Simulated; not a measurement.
`C[Si](N)(F)Cl` + `C[O][Ga]([F])[F]` → `CO[Si](C)(N)F` + `[F][Ga]([F])[Cl]`  (redistribution)

Program: an electronic-structure code. Geometries: PBE0-D4/def2-TZVP. ΔE: electronic, gas phase. CCSD(T)/CBS adds triple-zeta CCSD(T) − MP2 to the extrapolated MP2 energy (def2 sets, frozen cores). DFT in def2-TZVPP. B3LYP here is the variant with VWN-RPA as its local correlation; programs differ in this. For Ga outer-core shells are correlated without core-valence functions, which leaves a few kJ/mol of doubt a bond. Scalar relativity is left out up to krypton. Each species was taken in one conformer, which may not be the lowest.

| level | ΔE (kJ/mol) | difference from CCSD(T)/CBS |
| --- | --- | --- |
| PBE-D4 | -58.4 | 5.4 |
| r2SCAN-D4 | -65.1 | -1.3 |
| PBE0-D4 | -65.1 | -1.3 |
| B3LYP-D4 | -66.9 | -3.1 |
| ωB97X-V | -65.3 | -1.5 |
| ωB97M-V | -67.5 | -3.7 |
| B2PLYP | -64.9 | -1.1 |
| PBE | -58.1 | 5.7 |
| PBE0 | -64.8 | -1.0 |
| B3LYP | -66.9 | -3.1 |
| MP2/def2-TZVPP | -60.7 | 3.1 |
| SCS-MP2/def2-TZVPP | -62.5 | 1.3 |
| CCSD/def2-TZVPP | -67.5 | -3.7 |
| HF/def2-QZVPP | -81.1 | -17.3 |
| MP2/def2-QZVPP | -59.9 | 3.9 |
| SCS-MP2/def2-QZVPP | -61.8 | 2.0 |
| CCSD(T)/CBS | -63.8 | 0 |

Largest T1 diagnostic among the species: 0.014.

In def2-TZVPP, CCSD(T) changes the Hartree–Fock value by +16.4 kJ/mol (the triples alone add +2.4 kJ/mol) and MP2 changes it by +20.8 kJ/mol. From PBE to PBE0 (25 % exact exchange), in def2-TZVPP and without D4, ΔE moves by −6.7 kJ/mol.

CCSD(T)/CBS has its own doubt, a few kJ/mol and more with outer-core shells, so smaller differences from it don't rank the levels.

Wall-clock times of runs on species here (4 to 14 atoms): PBE0-D4/def2-TZVPP single point (4 runs), 1.7 to 7 s each on 2 to 4 threads, plus one NVIDIA H100 GPU for one of the runs; PBE0-D4/def2-TZVP vibrational analysis (3 runs), 40 s to 5.2 min each on 2 to 4 threads. The processor was AMD EPYC 7R13 (where recorded). Some hosts and some GPUs were shared with other jobs. The program was a development build.
